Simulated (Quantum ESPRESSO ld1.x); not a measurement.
Input file for ld1.x (Quantum ESPRESSO 7.5):

```
 &input
    atom='Pu',
    iswitch=1,
    rel=1,
    dft='BLYP',
    config='[Rn] 5f6',
    verbosity='high',
    prefix='ld1',
    max_out_wfc=37,
    file_charge='ld1.rho',
 /
```

Output (excerpt):

```
     Program LD1 v.7.5 starts

     --------------------------- All-electron run ----------------------------

     scalar relativistic calculation

     atomic number is 94.00
     dft =BLYP   lsd =0 sic =0 latt =0  beta=0.20 tr2=1.0E-14
     Exchange-correlation= BLYP
                           (   1   3   1   3   0   0   0)
     mesh =2145 r(mesh) = 100.35413 a.u. xmin = -8.00 dx = 0.00800
     1 Ry =  13.60569312 eV, c = 137.03599908

     n l     nl                  e(Ry)          e(Ha)          e(eV)
     1 0     1S 1( 2.00)   -8998.717060693   -4499.358530347-122433.7828284
     2 0     2S 1( 2.00)   -1697.123008695    -848.561504347 -23090.5348483
     2 1     2P 1( 6.00)   -1397.919799689    -698.959899844 -19019.6678051
     3 0     3S 1( 2.00)    -432.071523808    -216.035761904  -5878.6325601
     3 1     3P 1( 6.00)    -349.518770554    -174.759385277  -4755.4451329
     4 0     4S 1( 2.00)    -112.090078154     -56.045039077  -1525.0632055
     4 1     4P 1( 6.00)     -85.170427126     -42.585213563  -1158.8026946
     3 2     3D 1(10.00)    -280.605149629    -140.302574814  -3817.8275546
     5 0     5S 1( 2.00)     -25.760521851     -12.880260925   -350.4897550
     5 1     5P 1( 6.00)     -17.349089989      -8.674544995   -236.0463944
     4 2     4D 1(10.00)     -59.006618853     -29.503309426   -802.8259483
     6 0     6S 1( 2.00)      -4.578059421      -2.289029711    -62.2876716
     5 2     5D 1(10.00)      -8.748402137      -4.374201069   -119.0280748
     4 3     4F 1(14.00)     -31.567971674     -15.783985837   -429.5041351
     6 1     6P 1( 6.00)      -2.614911750      -1.307455875    -35.5776868
     5 3     5F 1( 6.00)      -1.107182217      -0.553591109    -15.0639815

     final scf error:  7.4E-15 reached in  33 iterations

     Etot =  -59143.378275 Ry,  -29571.689137 Ha, -804686.655066 eV

     Ekin =   70332.478316 Ry,   35166.239158 Ha,  956922.116553 eV
     Encl = -150348.773958 Ry,  -75174.386979 Ha,-2045599.279891 eV
     Eh   =   21856.568883 Ry,   10928.284442 Ha,  297373.768945 eV
     Exc  =    -983.651516 Ry,    -491.825758 Ha,  -13383.260673 eV
```

Run on one thread of a shared host, so times are rough (Intel(R) Xeon(R) Processor @ 2.60GHz): 0.78 s of CPU time, 0.83 s wall, 33 iterations on 2145 mesh points.
